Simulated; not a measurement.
`N[SiH](O)O` + `COCOC=O` → `N[Si](O)(O)C=O` + `COCO`  (formal exchange of groups at the Si–H bond)

Isolated molecules relaxed with PBE0-D4/def2-TZVP; ΔE leaves out vibrations. CBS: MP2 limit from def2 TZ/QZ plus the TZ coupled-cluster correction, frozen cores. This one scheme is used for every species. Functionals use def2-TZVPP. B3LYP here is the variant with VWN-RPA as its local correlation; programs differ in this. Each species was taken in one conformer, which may not be the lowest.

Problem. Is it downhill or uphill in electronic energy at CCSD(T)/CBS, and by how much? (Estimate.)

Solution. Computed: Uphill: ΔE = +9.6 kcal/mol.

Problem. What do these levels give: B3LYP-D4, ωB97M-V, PBE, HF/def2-TZVPP, MP2/def2-TZVPP, CCSD(T)/def2-TZVPP? (Estimate.)

Solution. Computed: B3LYP-D4 10.6, ωB97M-V 10.5, PBE 11.8, HF/def2-TZVPP 12.8, MP2/def2-TZVPP 11.4, CCSD(T)/def2-TZVPP 10.7 kcal/mol.

Largest T1 diagnostic among the species: 0.014.

The D4 term adds −0.9 kcal/mol with B3LYP and −0.5 kcal/mol with PBE0; it sums over pairs of atoms, weighted by their polarisabilities, and B3LYP, whose exchange is more repulsive, gets the larger term. In def2-TZVPP, CCSD(T) changes the Hartree–Fock value by −2.1 kcal/mol (the triples alone add +0.4 kcal/mol) and MP2 changes it by −1.4 kcal/mol.

Wall times of runs on species here (9 to 12 atoms): PBE0-D4/def2-TZVPP single point (4 runs), 2.4 to 3.7 s each; PBE0-D4/def2-TZVP vibrational analysis (3 runs), 1.7 to 3.9 min each. They ran on 2 to 4 threads of AMD EPYC 7R13 or virtual AMD Turin (where recorded). Some hosts were shared, and the program was a development build.
